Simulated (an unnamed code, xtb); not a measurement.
Molecule: COSi, charge 0, multiplicity 3. SMILES: [Si]=C=O

Atoms: Si1, C2, O3. Bonds: Si1-C2, C2-O3.

Optimised bond lengths (Å) and angles (degrees) at several levels: GFN-FF with xtb; GFN2-xTB with xtb; HF/def2-TZVP with the unnamed code; B3LYP-D3(BJ)/def2-TZVP with the unnamed code; PBE0/def2-TZVP with the unnamed code; wB97X-V/def2-TZVP with the unnamed code; MP2/def2-TZVP with the unnamed code.

| coordinate | GFN-FF | GFN2-xTB | HF/def2-TZVP | B3LYP-D3(BJ)/def2-TZVP | PBE0/def2-TZVP | wB97X-V/def2-TZVP | MP2/def2-TZVP |
|---|---|---|---|---|---|---|---|
| Si1-C2 | 1.716 | 1.781 | 1.846 | 1.810 | ___ | 1.801 | 1.821 |
| C2-O3 | 1.140 | 1.192 | 1.119 | 1.157 | ___ | 1.155 | 1.159 |
| Si1-C2-O3 | 180.0 | 177.6 | 180.0 | 180.0 | ___ | 180.0 | 180.0 |

The GFN2-xTB optimisation stopped at a geometry with one imaginary frequency (60i cm⁻¹, the bend), so its 177.6° is not the angle of a confirmed minimum.

Question: What belongs in the gaps?

Answer: 
- Si1-C2, PBE0/def2-TZVP: 1.807
- C2-O3, PBE0/def2-TZVP: 1.153
- Si1-C2-O3, PBE0/def2-TZVP: 180.0
